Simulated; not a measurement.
Values are calculated unless marked as measured or tabulated.
Ho, configuration [Xe] 4f11 6s1 6p1 (not the ground configuration). Code: a radial shooting solver on a logarithmic mesh with Libxc functionals. Model: Dirac Kohn-Sham, PBE, spin-unpolarised, spherical densities, point nucleus; open shells fill j = l - 1/2 first.

Unscreened Slater integrals over Kohn-Sham orbitals (eV). Large and small components are both included. Empty in this configuration: 5d3/2.

integral,value
"F0(6p1/2,6p1/2)",4.5851
"F0(6p1/2,4f7/2)",6.0623
"G4(6p1/2,4f7/2)",0.12807
"F0(6p1/2,6s1/2)",5.1776
"G1(6p1/2,6s1/2)",3.1548
"F0(6p1/2,4f5/2)",6.0675
"G2(6p1/2,4f5/2)",0.14029
"F0(6p1/2,5d3/2)",5.4357
"G1(6p1/2,5d3/2)",1.9186
"F0(4f7/2,4f7/2)",30.086
"F2(4f7/2,4f7/2)",13.798
"F4(4f7/2,4f7/2)",8.5677
"F6(4f7/2,4f7/2)",6.1398
"F0(4f7/2,6s1/2)",8.0775
"G3(4f7/2,6s1/2)",0.28301
"F0(4f7/2,4f5/2)",30.412
"F2(4f7/2,4f5/2)",13.973
"F4(4f7/2,4f5/2)",8.6804
"G2(4f7/2,4f5/2)",13.938
"G4(4f7/2,4f5/2)",8.6599
"G6(4f7/2,4f5/2)",6.2073
"F0(4f7/2,5d3/2)",10.973
"F2(4f7/2,5d3/2)",2.2696
"G3(4f7/2,5d3/2)",0.90975
"G5(4f7/2,5d3/2)",0.66415
"F0(6s1/2,6s1/2)",6.1693
"F0(6s1/2,4f5/2)",8.0884
"G3(6s1/2,4f5/2)",0.26842
"F0(6s1/2,5d3/2)",6.7550
"G2(6s1/2,5d3/2)",2.5017
"F0(4f5/2,4f5/2)",30.745
"F2(4f5/2,4f5/2)",14.153
"F4(4f5/2,4f5/2)",8.7977
"F0(4f5/2,5d3/2)",10.998
"F2(4f5/2,5d3/2)",2.2235
"G1(4f5/2,5d3/2)",1.2017
"G3(4f5/2,5d3/2)",0.86753
"F0(5d3/2,5d3/2)",7.9826
"F2(5d3/2,5d3/2)",3.7447

Run time: the calculation behind this took 0.3 s of wall time on one thread (processor not recorded).
